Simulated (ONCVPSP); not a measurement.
# Building the ONCV potential for plutonium (BLYP, scalar-relativistic).

The input file (ONCVPSP 4.0.1):

```
# ATOM AND REFERENCE CONFIGURATION
# atsym  z   nc   nv     iexc    psfile
  Pu 94.00   15    3  -106131      upf
#
#   n    l    f
    1    0    2.00
    2    0    2.00
    2    1    6.00
    3    0    2.00
    3    1    6.00
    3    2   10.00
    4    0    2.00
    4    1    6.00
    4    2   10.00
    4    3   14.00
    5    0    2.00
    5    1    6.00
    5    2   10.00
    6    0    2.00
    6    1    6.00
    5    3    6.00
    6    2    1.00
    7    0    1.00
#
# PSEUDOPOTENTIAL AND OPTIMIZATION
# lmax
    3
#
#   l,   rc,      ep,       ncon, nbas, qcut
    0    2.65    0.00    4    8    2.50
    1    3.00    0.09    4    7    3.00
    2    3.95    0.00    4    9    3.60
    3    0.40    0.00    5    8   29.10
#
# LOCAL POTENTIAL
# lloc, lpopt,  rc(5),   dvloc0
    4    5    0.30    2.00
#
# VANDERBILT-KLEINMAN-BYLANDER PROJECTORs
# l, nproj, debl
    0    2    2.10
    1    2    1.80
    2    2    3.90
    3    2    3.80
#
# MODEL CORE CHARGE
# icmod, fcfact, rcfact
    0    0.00    0.00
#
# LOG DERIVATIVE ANALYSIS
# epsh1, epsh2, depsh
   -2.00    5.00    0.02
#
# OUTPUT GRID
# rlmax, drl
    6.00    0.01
#
# TEST CONFIGURATIONS
# ncnf
    4
# nvcnf
#   n    l    f
    3
    5    3    6.00
    6    2    0.00
    7    0    2.00
#
    3
    5    3    6.00
    6    2    0.00
    7    0    1.00
#
    3
    5    3    6.00
    6    2    0.00
    7    0    0.00
#
    3
    5    3    5.00
    6    2    0.00
    7    0    2.00
#
```

Command:

```bash
oncvpsp.x < Pu.dat > Pu.out
```

Resulting log (shortened: citation, most of the input echo, consistency checks and plot data are left out):

```
ONCVPSP  (Optimized Norm-Conservinng Vanderbilt PSeudopotential)
scalar-relativistic version 4.0.1

#   n    l    f        energy (Ha)
    1    0    2.00    -4.4988537E+03
    2    0    2.00    -8.4805856E+02
    2    1    6.00    -6.9845697E+02
    3    0    2.00    -2.1553585E+02
    3    1    6.00    -1.7425951E+02
    3    2   10.00    -1.3980248E+02
    4    0    2.00    -5.5544843E+01
    4    1    6.00    -4.2084938E+01
    4    2   10.00    -2.9003012E+01
    4    3   14.00    -1.5283991E+01
    5    0    2.00    -1.2379640E+01
    5    1    6.00    -8.1731818E+00
    5    2   10.00    -3.8710923E+00
    6    0    2.00    -1.7775393E+00
    6    1    6.00    -7.9900695E-01
    5    3    6.00    -4.9429595E-02
    6    2    1.00    -3.7674691E-02
    7    0    1.00    -1.3390747E-01

Reference configufation results
  iterations    53
  all-electron total energy (Ha)   -2.95722539D+04

Begin loop to  construct optimized pseudo wave functions
and semi-local pseudopoentials for all angular momenta

   Wellstate for l =  0  n =  9
     eigenvalue =   1.9661
     asymptotic potential =   2.4661
     half-point radius =  4.8574

Calculating optimized projector #   1

 for l=   0

    Fraction of norm inside rc  0.125742
    Optimizing pswf for qcut=   2.50 a_B^-1,  ecut=   3.12 Ha

optimize: ERROR ps0norm > uunorm, code will stop
```

The run stopped because the continuity conditions at rc already need more norm inside rc than the all-electron wave has, so norm conservation cannot be met.

The run took about 0.75 s on one core of a shared server CPU.
